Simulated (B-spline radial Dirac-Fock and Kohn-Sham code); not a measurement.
Electron momentum distribution of Md⁹⁺: Compton profiles

System: the Md⁹⁺ ion, [Rn] 5f6.

Input of the calculation (task.json; shells as n, l, electrons):

```json
{"items": [{
  "Z": 101,
  "q": 9,
  "cfg": [[1, 0, 2], [2, 0, 2], [2, 1, 6], [3, 0, 2], [3, 1, 6], [3, 2, 10], [4, 0, 2], [4, 1, 6], [4, 2, 10], [4, 3, 14], [5, 0, 2], [5, 1, 6], [5, 2, 10], [5, 3, 6], [6, 0, 2], [6, 1, 6]],
  "A": 258,
  "rrms": 5.8921,
  "do": ["scatter"],
  "s": [0.0, 0.05, 0.06, 0.07, 0.09, 0.12, 0.15, 0.18, 0.23, 0.29, 0.36, 0.46, 0.58, 0.73, 0.91, 1.15, 1.44, 1.82, 2.28, 2.87, 3.62, 4.55, 5.72],
  "pz": [0, 0.1, 0.2, 0.3, 0.4, 0.5, 0.6, 0.8, 1.0, 1.2, 1.4, 1.6, 1.8, 2.0, 2.5, 3.0, 4.0, 5.0, 7.0, 10.0, 15.0, 20.0, 30.0, 40.0, 60.0, 100.0],
  "hv_scatter": [2000, 5000, 8047.8, 17479.3, 30000, 50000, 100000, 500000]
}]}
```

Launch: `python xray_run.py task.json out`

These are calculated numbers from an atomic code on a B-spline grid; the model is the impulse approximation on Dirac-Fock densities. pz is in atomic units of momentum; subshell profiles are per electron, for a selection of subshells; open shells are spread over both j values by their weights.

```
 pz   J total  J 1s1/2   J 4s1/2   J 5f5/2   J 6p3/2
  0     7.865  0.00635    0.0981     0.114     0.295
0.2     7.834  0.00635    0.0979     0.114     0.295
0.3     7.795  0.00635    0.0977     0.114     0.294
0.4     7.737  0.00635    0.0973     0.114     0.292
0.5     7.661  0.00635    0.0968     0.114     0.289
0.6     7.565  0.00635    0.0963     0.114     0.283
0.8     7.315  0.00635    0.0949     0.114     0.264
  1     6.997  0.00635    0.0931     0.114     0.233
1.2     6.638  0.00635    0.0909     0.114     0.193
1.4     6.269  0.00635    0.0885     0.113     0.151
1.6     5.918  0.00635    0.0857     0.113     0.111
1.8     5.603  0.00635    0.0827     0.111    0.0779
  2     5.329  0.00635    0.0794     0.110    0.0536
2.5     4.782  0.00635    0.0706     0.102    0.0267
  3     4.301  0.00634    0.0613    0.0885    0.0237
  4     3.334  0.00633    0.0432    0.0563    0.0179
  5     2.587  0.00632    0.0285    0.0296   0.00736
  7     1.852  0.00629    0.0134   0.00621   0.00271
 10     1.226  0.00622    0.0107   0.00231   0.00139
 15    0.6228  0.00607   0.00593   0.00161  0.000300
 20    0.3609  0.00586   0.00164  0.000621  0.000214
 30    0.1489  0.00531   0.00100  6.96e-05  2.75e-05
 40   0.07320  0.00467  0.000449  8.96e-06  2.08e-05
 60   0.02454  0.00337  4.41e-05    < 1e-6  9.13e-06
100  0.006145  0.00156  2.74e-05    < 1e-6    < 1e-6
```

J(0) = 7.865. The 6p3/2 subshell gives the largest part, 15 %.

Mean momentum ⟨p⟩ by subshell (a.u.): 1s1/2 135, 2s1/2 47.9, 2p1/2 61.5, 2p3/2 46.2, 3s1/2 23.2, 3p1/2 27.6, 3p3/2 23.0, 3d3/2 27.6, 3d5/2 26.4, 4s1/2 12.5, 4p1/2 14.1, 4p3/2 12.3, 4d3/2 13.8, 4d5/2 13.3, 4f5/2 14.8, 4f7/2 14.5, 5s1/2 6.56, 5p1/2 7.09, 5p3/2 6.23, 5d3/2 6.49, 5d5/2 6.25, 5f5/2 5.83, 5f7/2 5.73, 6s1/2 3.22, 6p1/2 3.38, 6p3/2 2.96.
